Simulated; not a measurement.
CH$_{2}$Cl, charge +1, singlet, at a GFN2-xTB geometry (a state made from the parent by changing its charge). Base run: MP2/6-31G.

Input for the program:
Input:
```yaml
crystal:
  periodic: [false, false, false]
  atoms:
    - {symbol: C, position_ang: [-1.02179729, 0.00441857, -0.05802083]}
    - {symbol: Cl, position_ang: [0.54796997, -0.00236959, 0.03111544]}
    - {symbol: H, position_ang: [-1.58802518, 0.94412265, -0.09525762]}
    - {symbol: H, position_ang: [-1.59668052, -0.93035099, -0.08557986]}
basis:
  gaussian:
    orbitals: 6-31G
total_charge: 1
magnetization: {spin_polarized: false}
correlation: {method: mp2}
```

The base run was repeated with changes; each row names its change, and settings that it needs were set with it.

```csv
change,ΔE vs base (mEh),MP2 correlation (Eh),basis functions
base,0.000,-0.12863,26
method = ccsd_t,-24.232,-0.12863,26
electrons = all,-3.911,-0.13254,26
electrons = outside_noble_gas,0.000,-0.12863,26
"fitting = cc-pVTZ-JKFIT (mean field), cc-pVTZ-RIFIT (correlation)",0.022,-0.12862,26
lower_state_search = off,0.000,-0.12863,26
method = bccd,-18.108,-0.12863,26
method = rpa,-18.561,-,26
method = ccsd,-19.356,-0.12863,26
reference functional = pbe0,-8.481,-,26
```
